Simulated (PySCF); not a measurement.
PhCH2CHF2, C8H8F2.
Atom-mapped SMILES: `[F:1][CH:2]([F:3])[CH2:4][c:5]1[cH:6][cH:7][cH:8][cH:9][cH:10]1` (hydrogens: H11 on C2; H12, H13 on C4; H14 on C6; H15 on C7; H16 on C8; H17 on C9; H18 on C10)

Level: CAM-B3LYP/def2-SVPD in PySCF, non-relativistic, on one gas-phase PBE0-D3(BJ)/def2-SVP geometry that isn't relaxed in the solvent. The solvent is an IEF-PCM continuum (Bondi radii, 1.10 Å for H, scaled by 1.2), and excitations are vertical TDDFT with non-equilibrium linear response and a frozen core. Specific hydrogen bonds and non-electrostatic terms are outside this model.

Gas-phase singlets (H = HOMO, L = LUMO):

| state | E (eV) | λ (nm) | f | leading configurations |
| --- | --- | --- | --- | --- |
| S1 | 5.424 | 229 | 0.000 | H→L+1 46%, H-1→L 40% |
| S2 | 6.096 | 203 | 0.017 | H→L 53%, H-1→L+1 33% |
| S3 | 6.981 | 178 | 0.521 | H-1→L+1 49%, H→L 32% |
| S4 | 7.008 | 177 | 0.666 | H-1→L 45%, H→L+1 38% |
| S5 | 7.204 | 172 | 0.054 | H→L+2 81%, H→L+3 9% |

What are the lowest 5 singlets in chloroform (ε = 4.711)?

```json
{"state": "S1", "E (eV)": "5.426", "λ (nm)": "229", "f": "0.000", "leading configurations": "H→L+1 44%, H-1→L 38%", "change by rank (eV)": "+0.002"}
{"state": "S2", "E (eV)": "6.065", "λ (nm)": "204", "f": "0.025", "leading configurations": "H→L 52%, H-1→L+1 30%", "change by rank (eV)": "-0.031"}
{"state": "S3", "E (eV)": "6.796", "λ (nm)": "182", "f": "0.683", "leading configurations": "H-1→L+1 50%, H→L 30%", "change by rank (eV)": "-0.185"}
{"state": "S4", "E (eV)": "6.816", "λ (nm)": "182", "f": "0.869", "leading configurations": "H-1→L 44%, H→L+1 36%", "change by rank (eV)": "-0.192"}
{"state": "S5", "E (eV)": "7.211", "λ (nm)": "172", "f": "0.013", "leading configurations": "H→L+2 80%, H→L+3 15%", "change by rank (eV)": "+0.007"}
```

What are the lowest 5 singlets in acetonitrile (ε = 35.69)?

```tsv
state	E (eV)	λ (nm)	f	leading configurations	change by rank (eV)
S1	5.433	228	0.000	H→L+1 42%, H-1→L 37%	+0.009
S2	6.077	204	0.024	H→L 51%, H-1→L+1 29%	-0.019
S3	6.841	181	0.643	H-1→L+1 47%, H→L 28%	-0.140
S4	6.860	181	0.852	H-1→L 41%, H→L+1 34%	-0.148
S5	7.217	172	0.013	H→L+2 78%, H→L+3 17%	+0.013
```

How do the frontier levels move from gas to acetonitrile?

| orbital | gas (eV) | solvent (eV) | change (eV) | Löwdin shares, gas | Löwdin shares, solvent |
| --- | --- | --- | --- | --- | --- |
| LUMO+2 | 1.35 | 1.54 | +0.19 | C6 12 %, H14 11 %, C7 10 %, C2 9 % | C2 12 %, C6 8 %, C7 8 %, C9 8 % |
| LUMO+1 | 0.59 | 0.74 | +0.15 | C9 21 %, C6 21 %, C7 12 %, C5 11 % | C9 21 %, C6 21 %, C7 11 %, C5 11 % |
| LUMO | 0.53 | 0.67 | +0.14 | C8 18 %, C5 17 %, C10 17 %, C7 17 % | C5 17 %, C8 17 %, C7 17 %, C10 17 % |
| HOMO | -8.58 | -8.45 | +0.13 | C8 23 %, C5 22 %, C7 12 %, C10 12 % | C8 23 %, C5 22 %, C10 11 %, C7 11 % |
| HOMO-1 | -8.74 | -8.62 | +0.12 | C9 22 %, C6 22 %, C10 18 %, C7 18 % | C9 21 %, C6 21 %, C10 19 %, C7 19 % |
| HOMO-2 | -11.15 | -11.00 | +0.15 | F1 13 %, F3 12 %, C4 11 %, C2 10 % | C5 10 %, C10 10 %, C6 10 %, C7 10 % |
| HOMO-3 | -11.30 | -11.10 | +0.20 | C9 12 %, C10 11 %, C5 11 %, C6 10 % | C9 10 %, C5 10 %, C4 10 %, C10 9 % |

The HOMO–LUMO gap goes from 9.11 to 9.12 eV. Rows go by rank; for HOMO-3 and HOMO-2 the atom shares or the degeneracy differ between the runs, so the row needn't follow one orbital.

Conformer computed: `[F:1][CH:2]([F:3])[CH2:4][c:5]1[cH:6][cH:7][cH:8][cH:9][cH:10]1`: F1–C2–C4–C5 66°, C2–C4–C5–C6 106°.

Run times: 3 timed runs behind this (TDDFT CAM-B3LYP/def2-SVPD; inputs of 18 atoms) needed 47 s to 4.7 min of wall time each, on one thread (processor not recorded).
